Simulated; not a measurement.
`CB[CH2][GaH2]` + H₂O → `[OH][GaH2]` + `CBC`  (formal hydrolysis of a Ga–C bond)

Calculated with an electronic-structure code (gas phase, PBE0-D4/def2-TZVP geometries, no zero-point term in ΔE). CCSD(T)/CBS adds triple-zeta CCSD(T) − MP2 to the extrapolated MP2 energy (def2 sets, frozen cores). This one scheme is used for every species. DFT in def2-TZVPP. For Ga outer-core shells are correlated without core-valence functions, which leaves a few kJ/mol of doubt a bond. Scalar relativity is left out up to krypton. Each species was taken in one conformer, which may not be the lowest.

```tsv
level	ΔE (kJ/mol)
ωB97X-V	-57.0
ωB97M-V	-52.1
B2PLYP	-59.6
HF/CBS(def2)	-70.5
```

Q: What does CCSD(T)/CBS give? (Best estimate.)

A: The calculation gave: -44.9 kJ/mol. The listed levels differ from it by -12.1, -7.2, -14.7, -25.6 kJ/mol.

Largest T1 diagnostic among the species: 0.015.

The D4 term adds +8.8 kJ/mol with B3LYP and +4.9 kJ/mol with PBE0; it sums over pairs of atoms, weighted by their polarisabilities, and B3LYP, whose exchange is more repulsive, gets the larger term. In def2-TZVPP, CCSD(T) changes the Hartree–Fock value by +20.1 kJ/mol (the triples alone add +2.2 kJ/mol) and MP2 changes it by +21.7 kJ/mol.

B3LYP here is the variant with VWN-RPA as its local correlation; programs differ in this.

CCSD(T)/CBS has its own doubt, a few kJ/mol and more with outer-core shells, so smaller differences from it don't rank the levels.

Wall-clock times of runs on species here (3 to 12 atoms): PBE0-D4/def2-TZVPP single point (4 runs), 0.2 to 3 s each on 2 to 4 threads; PBE0-D4/def2-TZVP vibrational analysis (3 runs), 0.8 to 88 s each on 2 threads. The processor was Arm Neoverse V1 (where recorded). Some hosts were shared with other jobs. The program was a development build.
